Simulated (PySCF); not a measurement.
Input for PySCF:
```python
from pyscf import gto, scf

mol = gto.M(
    atom='''
Te   -0.00000000   -0.00000000   -0.03170929
H     0.00000000    0.00000000    1.64888305
''',
    basis='3-21g',
    charge=1,
    verbose=5,
)

mf = scf.RHF(mol)
mf.kernel()
mf.analyze()
```

The run holds TeH⁺ in a closed-shell singlet, which is an excited state: the ground state is a triplet.

Task: What does this run give for the nuclear repulsion energy, HOMO energy, HOMO-LUMO gap?

Result: 
```
Property                      Result
------------------------  ----------
nuclear repulsion energy  16.3735 Eh
HOMO energy                -16.41 eV
HOMO-LUMO gap                7.14 eV
```
